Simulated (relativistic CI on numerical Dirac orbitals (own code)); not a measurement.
**Energy levels of Ds³⁷⁺**

These numbers are calculated, not measured: Dirac-Coulomb-Breit CI, orbitals from a KLI potential per configuration, model QED, unscaled Slater integrals (own radial code, finite nucleus).

Configuration list (outside the closed core [Kr] 4d10 4f14): 5s2 5p6 5d5, 5s2 5p6 5d4 5f, 5s2 5p5 5d6, 5s2 5p6 5d4 5g, 5s2 5p6 5d4 6s, 5s2 5p5 5d5 5f, 5s 5p6 5d6, 5s2 5p6 5d3 5f 6s, 5s2 5p6 5d4 6p, 5s2 5p5 5d5 5g, 5s 5p6 5d5 5f, 5s2 5p6 5d3 6s 6p, 5s2 5p6 5d4 6d, 5s2 5p6 5d4 7s, 5s2 5p6 5d3 6s2, 5s2 5p6 5d2 5f 6s2, 5s2 5p6 5d2 5g 6s2, 5s2 5p5 5d3 5f 6s2, 5p6 5d7, 5p5 5d8, 5p5 5d7 5f. Double excitations out of closed p, d and f shells are left out; levels of such configurations are missing from the list, as are those of other unlisted configurations, and high levels can miss mixing partners. These lack a partner that the ground configuration has and come out too high: 5s2 5p5 5d5 5g.

The lowest level is 5s2 5p6 5d5 2D_5/2, with 26 % of that term; Hund's rules for 5s2 5p6 5d5 give 6S with J = 5/2, of which the calculation keeps J, while another term leads.

```csv
No.,Configuration,Term,J,E (eV),%,Next component (%)
1,5s2 5p6 5d5,2D,5/2,0.000,26,23 4P
2,5s2 5p6 5d5,6S,5/2,30.212,31,22 2F
3,5s2 5p6 5d5,4G,7/2,34.015,30,24 2F
4,5s2 5p6 5d5,2H,11/2,34.692,45,29 4G
5,5s2 5p6 5d5,4D,3/2,34.732,39,26 4P
6,5s2 5p6 5d5,2G,9/2,36.354,35,23 4G
7,5s2 5p6 5d5,2D,5/2,37.754,38,22 4D
8,5s2 5p6 5d5,2F,7/2,38.991,40,37 2G
9,5s2 5p6 5d5,2S,1/2,39.167,35,34 4P
10,5s2 5p6 5d5,2D,3/2,45.637,65,18 4F
11,5s2 5p6 5d5,6S,5/2,63.986,38,25 2D
12,5s2 5p6 5d5,4D,7/2,66.917,52,42 4G
13,5s2 5p6 5d5,4G,11/2,67.248,51,48 2I
14,5s2 5p6 5d5,4G,9/2,67.850,64,34 2G
15,5s2 5p6 5d5,2I,13/2,69.195,99,1 5s2 5p5 5d5 5f 2I
16,5s2 5p6 5d5,4D,1/2,69.291,78,19 2S
17,5s2 5p6 5d5,2F,5/2,70.289,42,32 4D
18,5s2 5p6 5d5,4P,3/2,70.452,53,35 4F
19,5s2 5p6 5d5,2H,9/2,72.548,51,48 4F
20,5s2 5p6 5d5,2G,7/2,72.951,60,35 2F
21,5s2 5p6 5d5,2D,3/2,73.591,82,17 4D
22,5s2 5p6 5d5,4F,5/2,73.807,65,26 2D
23,5s2 5p6 5d5,4P,1/2,76.039,50,43 2P
24,5s2 5p6 5d5,2G,7/2,76.256,48,31 2F
25,5s2 5p6 5d5,2G,9/2,78.822,80,11 2H
26,5s2 5p6 5d5,2P,3/2,83.437,74,23 2D
27,5s2 5p6 5d5,2D,5/2,85.295,81,9 2F
28,5s2 5p6 5d5,4P,5/2,101.919,33,25 2F
29,5s2 5p6 5d5,2F,7/2,105.050,28,27 4F
30,5s2 5p6 5d5,2H,11/2,105.769,53,26 2I
31,5s2 5p6 5d5,4D,3/2,106.047,32,28 2D
32,5s2 5p6 5d5,2G,9/2,107.767,48,20 4F
33,5s2 5p6 5d5,2D,5/2,109.415,56,23 2F
34,5s2 5p6 5d5,2G,7/2,110.337,48,37 2F
35,5s2 5p6 5d5,2P,1/2,112.303,41,39 2S
36,5s2 5p6 5d5,2D,3/2,118.469,74,15 2P
37,5s2 5p6 5d5,2D,5/2,142.769,36,23 2F
38,5p5 5d6(3F),4G°,11/2,192.864,43,31 6F°
39,5p5 5d6(3F),2D°,5/2,195.312,30,23 4P°
40,5p5 5d6(3P),4D°,7/2,195.316,33,21 2F°
41,5d4(3P) 5f,4G°,5/2,196.656,24,20 2F°
42,5p5 5d6(3F),4F°,9/2,196.951,39,23 2G°
43,5p5 5d6(1D),2P°,1/2,200.162,41,21 4D°
44,5p5 5d6(3P),4D°,7/2,204.216,32,24 2F°
45,5p5 5d6(1S),2P°,3/2,206.953,33,19 4P°
```

Energies count from the lowest computed level; ° marks odd parity. Percentages are summed over parent terms; the parents shown are those of the largest component, closed shells are left out there.

The mean weight of the leading LS term, summed over parents, in these 45 levels is 48 %, and that of the leading jj configuration (from the same eigenvectors) 97 %, so jj coupling describes them better and the LS labels are nominal.

At this charge energies of transitions that change n are usually good to better than 1 %, and those within a shell (Δn = 0) to a few per cent. Terms inside the open d or f shell come out 10 to 20 % too wide with unscaled integrals.

LS names give the leading component of a level, which can be under half, so a name can repeat, a term be missing and a line seem to break the LS rules.

Run time: the calculation behind this took 18 s of wall time on one thread of Arm Neoverse V1. The host was shared with other jobs, which can slow a run.
